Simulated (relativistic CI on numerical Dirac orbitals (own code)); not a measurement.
Radial Dirac CI calculation of Yb⁵⁰⁺: levels, rates and radial parameters.

Command:

```sh
python run_levels.py task.json out
```

Input:

```
atom Yb  Z=70  charge=50  electrons=20
nucleus A=174  rms_radius_fm=5.3108
hamiltonian dirac-coulomb  breit=on  qed=on  c_scale=1
orbitals kli  potential=per-configuration
slater_scale 1
correlation none
mixing on
configurations
  [Ar] 3d2
  [Ne] 3s2 3p5 3d3
  [Ne] 3s2 3p4 3d4
  [Ne] 3s 3p6 3d3
  [Ne] 3p6 3d4
  [Ne] 3s 3p5 3d4
  [Ar] 3d 4s
  [Ne] 3s2 3p4 3d3 4s
  [Ar] 3d 4p
  [Ne] 3s2 3p4 3d3 4p
  [Ar] 3d 4d
  [Ne] 3s2 3p5 3d2 4s
  [Ne] 3s 3p5 3d3 4s
  [Ar] 3d 4f
  [Ne] 3s 3p5 3d3 4p
  [Ne] 3s2 3p5 3d2 4p
  [Ne] 3p6 3d3 4s
  [Ne] 3s2 3p5 3d2 4d
  [Ne] 3s 3p6 3d2 4s
  [Ar] 4s2
  [Ne] 3s 3p6 3d2 4p
  [Ne] 3p6 3d3 4d
  [Ne] 3s 3p6 3d2 4d
  [Ar] 3d 5s
  [Ar] 4p2
  [Ar] 4s 4d
  [Ar] 3d 5d
  [Ar] 3d 5g
  [Ar] 4d2
  [Ne] 3s 3p6 3d 4s2
  [Ar] 3d 6s
end
```

Hardware: one thread of Neoverse-V2, on a shared host. Rates were computed among at most 200 levels.

How large is the problem, and how long does it take?

5990 determinants at the lowest M give 5990 levels; 222 SCF iterations in all; about 6.6 s of CPU and 0.25 GiB at the peak.
